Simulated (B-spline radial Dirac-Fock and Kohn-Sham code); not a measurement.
Magnetic form factor of the 5f shell of Np⁺

System: the Np⁺ ion, configuration [Rn] 5f4 6d1 7s1.

Model: configuration-average Dirac-Fock orbitals. Program: an atomic code on a B-spline grid. ⟨j_K⟩ is the integral of the 5f radial density with the spherical Bessel function j_K(4πsr), s = sin θ/λ.

```tsv
s (Å⁻¹)	⟨j0⟩	⟨j2⟩	⟨j4⟩	⟨j6⟩
0	1.0000	0.0000	0.0000	0.0000
0.05	0.9591	0.0162	0.0001	0.0000
0.1	0.8484	0.0579	0.0019	0.0001
0.15	0.6969	0.1098	0.0079	0.0005
0.2	0.5349	0.1569	0.0190	0.0019
0.25	0.3848	0.1903	0.0343	0.0049
0.3	0.2583	0.2074	0.0513	0.0097
0.35	0.1593	0.2095	0.0680	0.0161
0.4	0.0866	0.1999	0.0823	0.0235
0.45	0.0365	0.1822	0.0933	0.0314
0.5	0.0046	0.1599	0.1006	0.0391
0.6	-0.0216	0.1115	0.1044	0.0523
0.7	-0.0200	0.0684	0.0969	0.0609
0.8	-0.0083	0.0361	0.0827	0.0644
0.9	0.0042	0.0147	0.0659	0.0634
1	0.0138	0.0026	0.0494	0.0589
1.1	0.0195	-0.0029	0.0348	0.0523
1.2	0.0217	-0.0041	0.0229	0.0446
1.4	0.0192	-0.0004	0.0072	0.0292
1.6	0.0130	0.0049	0.0003	0.0166
```

Radial moments of the shell: ⟨r²⟩ = 2.282, ⟨r⁴⟩ = 11.24, ⟨r⁶⟩ = 111.4 in powers of bohr.

Values without a named source are computed, but for edge energies of neutral atoms, which are taken from tables.
